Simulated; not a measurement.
The uranium ion U14+, configuration [Xe] 4f14 5d9 6s1 (not the ground configuration).

All-electron calculation, scalar-relativistic Kohn-Sham, r2SCAN, spin-polarised, spherical densities, finite nucleus; open shells are filled with parallel spins first (spin-orbit coupling, left out, can overturn this in heavy ions); meta-GGA in the generalised Kohn-Sham scheme; Fermi nuclear charge, rms radius 5.8571 fm. Program: a radial shooting solver on a logarithmic mesh with Libxc functionals.

Energy parts (eV):
part                       energy
total                  -759492.29
kinetic                 892249.93
electron-nucleus      -1902956.95
Hartree                 263828.09
exchange-correlation    -12613.37

Orbitals (lengths in bohr, moments of r in powers of bohr):
orbital  occ.  eigenvalue (eV)       <r^4>      <r>  <1/r>
1s up       1        -116291.3   1.962e-07  0.01366  122.6
1s down     1        -116291.2   1.962e-07  0.01366  122.6
2s up       1        -21976.07  0.00002686  0.05732  28.91
2s down     1        -21975.68  0.00002686  0.05732  28.91
2p up       3        -18307.62  0.00002444  0.05340  24.15
2p down     3        -18307.29  0.00002444  0.05340  24.15
3s up       1        -5741.566   0.0009449   0.1478  10.67
3s down     1        -5741.431   0.0009448   0.1478  10.67
3p up       3        -4719.259    0.001127   0.1520  9.330
3p down     3        -4719.098    0.001127   0.1520  9.330
3d up       5        -3827.669   0.0008725   0.1384  8.646
3d down     5        -3827.379   0.0008724   0.1384  8.646
4s up       1        -1646.773     0.01903   0.3199  4.654
4s down     1        -1646.367     0.01903   0.3199  4.653
4p up       3        -1311.165     0.02632   0.3441  4.103
4p down     3        -1310.802     0.02631   0.3441  4.102
4d up       5        -970.9397     0.03308   0.3571  3.706
4d down     5        -970.5014     0.03304   0.3571  3.706
4f up       7        -611.1892     0.03781   0.3532  3.362
4f down     7        -610.7096     0.03767   0.3530  3.363
5s up       1        -543.2701      0.3316   0.6619  2.110
5s down     1        -541.6622      0.3297   0.6612  2.113
5p up       3        -437.4728      0.5169   0.7368  1.843
5p down     3        -435.6200      0.5112   0.7354  1.847
5d up       5        -322.5386      0.8983   0.8377  1.578
5d down     4        -320.2830      0.8812   0.8343  1.584
6s up       1        -243.8943       4.142    1.259  1.077
6s down     0        -239.6151       4.174    1.260  1.078

The highest occupied level is 6s up at -243.89 eV. The density falls to 0.001 e/bohr^3 at r = 2.22 bohr. The spin density at the nucleus is 2170 e/bohr^3 (1s 9, 2s -4, 3s 4, 4s 13, 5s -21, 6s 2168).

Run time: the run behind this took 0.37 s (wall time) on one thread (processor not recorded).
